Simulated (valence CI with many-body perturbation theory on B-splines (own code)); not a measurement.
# E1 line list for Md LXXXVII

Level of theory: configuration interaction combined with many-body perturbation theory (CI+MBPT): five valence electrons over a frozen Dirac-Fock core [Ne], a basis of 9 s, 9 p, 8 d, 6 f, 3 g, 1 h functions for each j, with the one-electron correlation potential Σ1 (screened to all orders), the two-electron term Σ2, the three-electron term Σ3, Breit, model QED; selected single and double excitations, second order for the rest (own B-spline code, finite nucleus).

The last digits are not significant, and no measured levels were compared; by estimate large intervals hold to a few tenths of a per cent, small ones and those within an open d or f shell to about a per cent. Among the levels kept, up to 620 cm⁻¹ of a level comes from second order outside the variational space, and about a tenth of that is noise between levels of different J, which matters for small intervals.

Lines 201 to 224 of 224 in falling wavelength, among levels below 207.63 Ry, chosen from the strongest by gf and those to the six lowest levels. Wavelengths and rates use the calculated energies. Electric multipoles are in the length gauge, E1 and E2 with the static RPA response of the core. Weak lines are less certain than strong ones. Lines between different terms over intervals too small for the method are left out, as are lines whose strength nearly cancels. The highest levels of a list are the least certain.

Levels are named by their leading jj configuration (3d3/2^4 stands for four electrons in 3d with j = 3/2), which in mixed levels can hold well under half, so a name can repeat and another be missing. Letters in brackets count levels of one name in rising energy.

| λ vac (Å) | Upper | Lower | A (s⁻¹) | S (a.u.) with core polarisation | S without |
| --- | --- | --- | --- | --- | --- |
| 5.941 | (3s^2 3p1/2 3d3/2 3d5/2) J=7/2 [b] | (3s^2 3p1/2^2 3d5/2) J=5/2 | 8.39e+13 | 6.94e-02 | 7.02e-02 |
| 5.934 | (3s^2 3p1/2 3p3/2 3d3/2) J=1/2 [b] | (3s^2 3p1/2^2 3p3/2) J=3/2 | 8.32e+13 | 1.72e-02 | 1.74e-02 |
| 5.919 | (3s^2 3p1/2 3d3/2^2) J=1/2 | (3s^2 3p1/2^2 3d3/2) J=3/2 | 8.00e+13 | 1.64e-02 | 1.66e-02 |
| 5.914 | (3s^2 3p1/2 3p3/2 3d3/2) J=3/2 [c] | (3s^2 3p1/2^2 3p3/2) J=3/2 | 1.26e+14 | 5.13e-02 | 5.18e-02 |
| 5.909 | (3s^2 3p1/2 3d3/2 3d5/2) J=3/2 [b] | (3s^2 3p1/2^2 3d5/2) J=5/2 | 9.81e+13 | 3.99e-02 | 4.04e-02 |
| 5.894 | (3s^2 3p1/2 3d3/2^2) J=3/2 | (3s^2 3p1/2^2 3d3/2) J=3/2 | 1.23e+14 | 4.99e-02 | 5.05e-02 |
| 5.348 | (3s 3p1/2^2 3p3/2 3d5/2) J=5/2 | (3s^2 3p1/2^2 3d3/2) J=3/2 | 2.29e+08 | 1.04e-07 | 1.04e-07 |
| 5.309 | (3s 3p1/2^2 3p3/2 3d5/2) J=3/2 [a] | (3s^2 3p1/2^2 3d3/2) J=3/2 | 3.59e+11 | 1.06e-04 | 1.07e-04 |
| 5.249 | (3s^2 3p1/2 3d3/2 3d5/2) J=5/2 [a] | (3s^2 3p1/2^2 3d3/2) J=3/2 | 1.85e+07 | 7.93e-09 | 8.11e-09 |
| 5.249 | (3s^2 3p1/2 3p3/2 3d5/2) J=3/2 [a] | (3s^2 3p1/2^2 3p3/2) J=3/2 | 1.80e+11 | 5.14e-05 | 5.20e-05 |
| 5.238 | (3s^2 3p1/2 3p3/2 3d5/2) J=5/2 [a] | (3s^2 3p1/2^2 3p3/2) J=3/2 | 3.56e+10 | 1.51e-05 | 1.53e-05 |
| 5.236 | (3s 3p1/2^2 3p3/2 3d5/2) J=1/2 | (3s^2 3p1/2^2 3d3/2) J=3/2 | 4.39e+10 | 6.22e-06 | 6.28e-06 |
| 5.228 | (3s 3p1/2^2 3p3/2 3d5/2) J=3/2 [b] | (3s^2 3p1/2^2 3d3/2) J=3/2 | 2.46e+10 | 6.95e-06 | 7.03e-06 |
| 5.221 | (3s^2 3p1/2 3d3/2 3d5/2) J=5/2 [b] | (3s^2 3p1/2^2 3d3/2) J=3/2 | 2.96e+09 | 1.25e-06 | 1.27e-06 |
| 5.212 | (3s^2 3p1/2 3d3/2 3d5/2) J=3/2 [a] | (3s^2 3p1/2^2 3d3/2) J=3/2 | 1.03e+11 | 2.87e-05 | 2.90e-05 |
| 5.199 | (3s^2 3p1/2 3d3/2 3d5/2) J=1/2 | (3s^2 3p1/2^2 3d3/2) J=3/2 | 3.48e+09 | 4.83e-07 | 4.87e-07 |
| 5.188 | (3s^2 3p1/2 3p3/2 3d5/2) J=5/2 [b] | (3s^2 3p1/2^2 3p3/2) J=3/2 | 1.01e+10 | 4.18e-06 | 4.22e-06 |
| 5.146 | (3s^2 3p1/2 3p3/2 3d5/2) J=3/2 [b] | (3s^2 3p1/2^2 3p3/2) J=3/2 | 1.31e+11 | 3.51e-05 | 3.55e-05 |
| 5.138 | (3s^2 3p1/2 3p3/2 3d5/2) J=1/2 | (3s^2 3p1/2^2 3p3/2) J=3/2 | 3.06e+11 | 4.10e-05 | 4.14e-05 |
| 5.068 | (3s^2 3p1/2 3d3/2 3d5/2) J=5/2 [c] | (3s^2 3p1/2^2 3d3/2) J=3/2 | 6.61e+09 | 2.55e-06 | 2.57e-06 |
| 5.041 | (3s^2 3p1/2 3d3/2 3d5/2) J=3/2 [b] | (3s^2 3p1/2^2 3d3/2) J=3/2 | 4.45e+10 | 1.13e-05 | 1.14e-05 |
| 4.671 | (3s 3p1/2^2 3d3/2^2) J=3/2 | (3s^2 3p1/2^2 3p3/2) J=3/2 | 7.24e+05 | 1.46e-10 | 1.78e-10 |
| 4.644 | (3s 3p1/2^2 3d3/2^2) J=5/2 | (3s^2 3p1/2^2 3p3/2) J=3/2 | 4.06e+10 | 1.20e-05 | 1.22e-05 |
| 4.587 | (3s 3p1/2^2 3d3/2^2) J=1/2 | (3s^2 3p1/2^2 3p3/2) J=3/2 | 3.63e+07 | 3.46e-09 | 3.89e-09 |

Cost: the calculation behind this took 2.9 min of wall time on one thread of Arm Neoverse V1. The host was shared, so the time is rough.
